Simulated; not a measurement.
`BCS[SiH2][SiH3]` + `[CH3][AlH2]` → `[AlH2][CH2][SiH2][SiH3]` + `BCS`  (formal exchange of groups at the Si–S bond)

Computed with an electronic-structure code on PBE0-D4/def2-TZVP structures; ΔE is electronic, products minus reactants. CCSD(T)/CBS adds triple-zeta CCSD(T) − MP2 to the extrapolated MP2 energy (def2 sets, frozen cores). This one scheme is used for every species. Functionals use def2-TZVPP. Each species was taken in one conformer, which may not be the lowest.

CCSD(T)/CBS gives +44.6 kJ/mol.

Q: Another level gave +48.4 kJ/mol. Which?
A. HF/def2-TZVPP
B. LDA (SPW92)/def2-TZVPP
C. CAM-B3LYP/def2-TZVPP
D. r2SCANh-D4/def2-TZVPP

A: C. CAM-B3LYP 48.4, r2SCANh-D4 42.6, LDA (SPW92) 27.5, HF/def2-TZVPP 61.7 kJ/mol.

Largest T1 diagnostic among the species: 0.012.

Leaving LDA and LC-ωPBE aside and taking each functional with its dispersion term where it has one, the values, not all of them listed here, spread over 9.6 kJ/mol, from ωB97M-V to B2PLYP. LDA lies −15.0 kJ/mol from PBE without D4. In def2-TZVPP, CCSD(T) changes the Hartree–Fock value by −19.5 kJ/mol (the triples alone add −1.7 kJ/mol) and MP2 changes it by −15.2 kJ/mol.

CCSD(T)/CBS has its own doubt, a few kJ/mol and more with outer-core shells, so smaller differences from it don't rank the levels.

Wall-clock times of runs on species here (7 to 14 atoms): PBE0-D4/def2-TZVPP single point (4 runs), 1.2 to 5.5 s each; PBE0-D4/def2-TZVP vibrational analysis (4 runs), 36 s to 4.6 min each. They ran on 2 to 4 threads of Arm Neoverse V1 (where recorded). Some hosts were shared, so the times are rough. The program was a development build.
